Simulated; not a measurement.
Input file:

```yaml
crystal:
  periodic: [false, false, false]
  atoms:
    - { symbol: B, position_ang: [0.0, 0.0, 0.0] }
    - { symbol: H, position_ang: [0.0, 0.0, 1.54] }
    - { symbol: O, position_ang: [1.2211, 0.0, -0.705] }
    - { symbol: H, position_ang: [1.5209, -0.9519, -0.8599] }
    - { symbol: O, position_ang: [-1.2211, 0.0, -0.705] }
    - { symbol: H, position_ang: [-1.7308, -0.8467, -0.4965] }
    - { symbol: Cl, position_ang: [0.0968, 2.0475, 0.6811] }
    - { symbol: H, position_ang: [0.0414, 0.8758, 1.6586] }
basis:
  gaussian: { orbitals: def2-SVP }
hamiltonian:
  xc: cam_b3lyp
relax:
  f_tol: 0.15
  max_steps: 25
  restrain:
    - { distance: [0, 6], at: 3.06, k: 30.0 }
    - { distance: [7, 1], at: 1.86, k: 30.0 }
    - { distance: [0, 1], at: 1.19, k: 30.0 }
    - { distance: [7, 6], at: 1.37, k: 30.0 }
output:
  orbitals: {}
```

Command:

```bash
$ dft run input.yaml --threads 2 --pin off --max-ram 3072MiB --backend cpu --events-out ev --progress --plain --runs-dir out
```

Hardware: 2 threads of Arm Neoverse V2, on a shared host.

Task: Roughly how long does this run take, and how much memory?

Result: 21 s, with a peak of 0.17 GiB, for 12 ionic steps.
